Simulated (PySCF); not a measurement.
How PBE and PBE0 compare on the dipole moment of molecules with a metal or metalloid centre.

Values in D, from PySCF. Where two bases are given, the first is that of PBE. PBE0 is a level with its own limits.

```
system                                               basis   PBE  PBE0  PBE − PBE0
-----------------------------------------------  ---------  ----  ----  ----------
CB(C)/C=C/[Si](Cl)(Cl)Cl singlet                  def2-SVP  2.24  2.38       -0.13
F[SiH2]CC[SiH3] singlet                          def2-TZVP  1.22  1.32       -0.11
Si(H)(Me)(SMe)2 singlet                          def2-TZVP  1.53  1.63       -0.09
selenium dioxide singlet                         def2-TZVP  2.52  2.74       -0.22
Ta(Br)5 singlet                                  def2-TZVP  0.00  0.00        0.00
Ge(OSiH3)4 singlet                                def2-SVP  1.39  1.60       -0.21
Cl[Si](Cl)(Cl)[NH][GeH3] singlet                 def2-TZVP  2.40  2.49       -0.09
B(F)2(tBu) singlet                               def2-TZVP  1.52  1.65       -0.13
Ga(Cl)2(nBu) singlet                             def2-TZVP  2.77  2.81       -0.03
Si(F)3(SiMe3) singlet                             def2-SVP  3.94  4.19       -0.26
Cd(Br)(SiH3) singlet                             def2-TZVP  2.57  2.65       -0.08
[OH][Al]([OH])/[CH]=[CH]/[Al]([OH])[OH] singlet  def2-TZVP  0.00  0.00        0.00
Mg(Cl)(SiMe3) singlet                            def2-TZVP  2.91  2.87        0.05
N[SiH2][Al]([OH])[OH] singlet                    def2-TZVP  2.75  2.90       -0.15
Ga(Br)(Me)2 singlet                              def2-TZVP  2.75  2.85       -0.10
Bi(H)2(Br) singlet                               def2-TZVP  3.14  3.32       -0.19
Sn(H)2(Cl)(OH) singlet                           def2-TZVP  1.18  1.30       -0.12
O[Si](O)(O)[SiH2][Si](Cl)(Cl)Cl singlet          def2-TZVP  1.89  1.90       -0.02
F[SiH2]/C=C/[Si](F)(F)F singlet                  def2-TZVP  2.26  2.40       -0.15
In(H)(OMe)2 singlet                              def2-TZVP  1.64  1.89       -0.26
Ge(Me)(Et)(OH)2 singlet                          def2-TZVP  2.10  2.21       -0.12
Si(H)2(NMe2)(nPr) singlet                         def2-SVP  0.79  0.78        0.01
Mg(H)2 singlet                                   def2-TZVP  0.00  0.00        0.00
Ge(Cl)(OH)(NH2)2 singlet                         def2-TZVP  1.89  1.91       -0.03
```

The mean difference from PBE0 is -0.10 D (median -0.10) and the mean absolute one 0.11 D (median 0.10); PBE lies above in 4 and below in 20 of 24 cases. It is closest for Mg(H)2 singlet (0.00), [OH][Al]([OH])/[CH]=[CH]/[Al]([OH])[OH] singlet (0.00), Ta(Br)5 singlet (0.00) and furthest off for In(H)(OMe)2 singlet (-0.26), Si(F)3(SiMe3) singlet (-0.26), selenium dioxide singlet (-0.22).
